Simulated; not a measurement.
The numbers below are computed, except where a source is named.
Ra77+, 11 electrons, occupied as [Ne] 3s1. Code: a radial shooting solver on a logarithmic mesh with Libxc functionals. Model: scalar-relativistic Kohn-Sham, LDA (Slater exchange, Perdew-Zunger correlation), spin-polarised, spherical densities, point nucleus; open shells are filled with parallel spins first (spin-orbit coupling, left out, can overturn this in heavy ions). Some entries of the table are withheld. Estimate them.

orbital  occ.  eigenvalue (eV)  <1/r> (bohr^-1)
1s up       1        -111755.5            113.8
1s down     1        -111748.7            113.8
2s up       1        -26324.34            27.13
2s down     1        -26317.78            27.14
2p up       3        -23353.11              (1)
2p down     3        -23347.02              (2)
3s up       1        -10860.74            10.95
3s down     0        -10821.64            10.96

Answer. 
(1) 2p up <1/r> (bohr^-1): 23.14
(2) 2p down <1/r> (bohr^-1): 23.14

The calculation behind this took 0.1 s of wall time on one thread (processor not recorded).
